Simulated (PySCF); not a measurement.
A species of formula C6H14Ge has this rotational fingerprint, computed with PySCF, PBE0-D3(BJ)/def2-SVP geometry optimisation, gas phase:

```
Rotational constants : A = 4126, B = 950.7, C = 818.6 MHz
Dipole components    : |μa| = 0.37 D, |μb| = 0.63 D, |μc| = 0.34 D
Inertial defect      : -36.68 u·Å²
κ                    : -0.92
```

Question: Which candidate fits, each taken in the one conformer that was computed?
A. `[CH3:1][CH2:2][GeH:3]1[CH2:4][CH2:5][CH2:6][CH2:7]1` with C1–C2–Ge3–C4 170°, C2–Ge3–C4–C5 -102°, Ge3–C4–C5–C6 -39°, C4–C5–C6–C7 52°, C5–C6–C7–Ge3 -36°
B. `[CH3:1][GeH2:2][CH:3]1[CH2:4][CH2:5][CH2:6][CH2:7]1` with C1–Ge2–C3–C4 56°, Ge2–C3–C4–C5 165°, C3–C4–C5–C6 -25°, C4–C5–C6–C7 0°, C5–C6–C7–C3 25°
C. `[CH3:1][CH2:2][C@@H:3]1[CH2:4][CH2:5][Ge@@H:6]1[CH3:7]` with C1–C2–C3–C4 177°, C2–C3–C4–C5 -95°, C3–C4–C5–Ge6 -21°, C4–C5–Ge6–C7 133°, C2–C3–Ge6–C5 99°
D. `[CH2:1]=[C:2]([CH3:3])[C@@H:4]([CH3:5])[CH2:6][GeH3:7]` with C1–C2–C4–C5 120°, C2–C4–C6–Ge7 52°

Answer: B. It is [CH3][GeH2][CH]1CCCC1, a near-prolate asymmetric top, point group C1. The candidates at the same level (rigid rotor, commonest isotopes):

```csv
SMILES,A (MHz),B (MHz),C (MHz),μa (D),μb (D),μc (D),Δ (u·Å²),point group,rotor
C[CH2][GeH]1[CH2]CC[CH2]1,3467,1234,1103,0.05,0.00,0.51,-97.02,C1,asymmetric top
C=C(C)[C@@H](C)[CH2][GeH3],2461,1019,870.5,0.83,0.66,0.36,-120.69,C1,asymmetric top
[CH3][GeH2][CH]1CCCC1,4126,950.7,818.6,0.37,0.63,0.34,-36.68,C1,near-prolate asymmetric top
CC[C@@H]1C[CH2][Ge@@H]1[CH3],2230,1638,1110,0.18,0.42,0.35,-79.93,C1,asymmetric top
```

`C[CH2][GeH]1[CH2]CC[CH2]1` has C 35 % too high; `C=C(C)[C@@H](C)[CH2][GeH3]` has A 40 % too low; `CC[C@@H]1C[CH2][Ge@@H]1[CH3]` has B 72 % too high. No structure here is proved a minimum.

Time and hardware: 4 timed runs behind this (PBE0-D3(BJ)/def2-SVP geometry optimisation; inputs of 21 atoms) took 2 to 4.2 min of wall time each, on one thread of Arm Neoverse N1 or Arm Neoverse V2. The hosts were shared with other jobs.
